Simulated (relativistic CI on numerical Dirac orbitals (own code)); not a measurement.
**What each ingredient does to the levels of Rn²¹⁺**

Base calculation: Dirac-Coulomb-Breit CI, separate exchange-only KLI orbitals for each configuration, a model potential for QED, unscaled Slater integrals.

Configuration list (outside the closed core [Kr] 4d10): 4f¹⁴5s²5p³, 4f¹⁴5s5p⁴, 4f¹⁴5s²5p²5d, 4f¹⁴5s5p³5d, 4f¹⁴5s²5p²5f, 4f¹³5s²5p⁴, 4f¹⁴5s5p³5f, 4f¹⁴5s²5p²5g, 4f¹⁴5p⁴5d, 4f¹⁴5s²5p²6s, 4f¹⁴5p⁵, 4f¹³5p⁶, 4f¹⁴5s²5p5d², 4f¹⁴5s²5d³, 4f¹⁴5s5p5d³, 4f¹⁴5s²5d²5f, 4f¹⁴5s5p5d²5f, 4f¹⁴5s²5p5f², 4f¹⁴5s²5d5f², 4f¹⁴5s5p5d5f², 4f¹⁴5s²5f³, 4f¹⁴5s5p5f³. Double excitations out of closed p, d and f shells are left out; levels of such configurations are missing from the list, as are those of other unlisted configurations, and high levels can miss mixing partners. These lack a partner that the ground configuration has and come out too high: 4f¹⁴5s²5p²5g, 4f¹⁴5s²5p²6s.

Variants: (1) configuration mixing switched off. Shifts of the energy above 4f¹⁴5s²5p³ ²P°3/2, in cm⁻¹, for the lowest level and the first level of each name with at least 55 % of one term (blank where a level changes its place among those of its configuration and J or its character, or is not in the variant):

| Level | Base | Δ(1) |
| --- | --- | --- |
| 4f¹⁴5s²5p³ ²P°3/2 | 0 | 0 |
| 4f¹⁴5s²5p³ ²D°5/2 | 329990 | +2980 |
| 4f¹⁴5s²5p³ ²P°1/2 | 360746 | +4460 |
| 4f¹⁴5s²5p²5d ⁴D1/2 | 991571 | -5091 |
| 4f¹⁴5s²5p²5d ²G9/2 | 1072325 | -7039 |
| 4f¹³5s²5p⁴ ⁴G°11/2 | 1209067 | -15899 |
| 4f¹³5s²5p⁴ ²D°3/2 | 1212899 | -15784 |
| 4f¹³5s²5p⁴ ⁴D°1/2 | 1269355 | -15531 |
| 4f¹⁴5s²5p²5d ⁴F9/2 | 1394176 | -4842 |

At this charge energies of transitions that change n are usually good to better than 1 %, and those within a shell (Δn = 0) to a few per cent.

Ionisation energy from the two ground configurations alone: base 558.467 eV. The NIST ASD value (theoretical) is 580 eV. The gap of more than 2 % comes from missing correlation, or from a tabulated value that is itself an estimate.

LS names give the leading component of a level, which can be under half, so a name can repeat, a term be missing and a line seem to break the LS rules.

Of two timed runs behind this, the shorter took 5.7 s of wall time and the longer 5.9 s, on one thread of Arm Neoverse N1. The hosts were shared, so the times are rough.
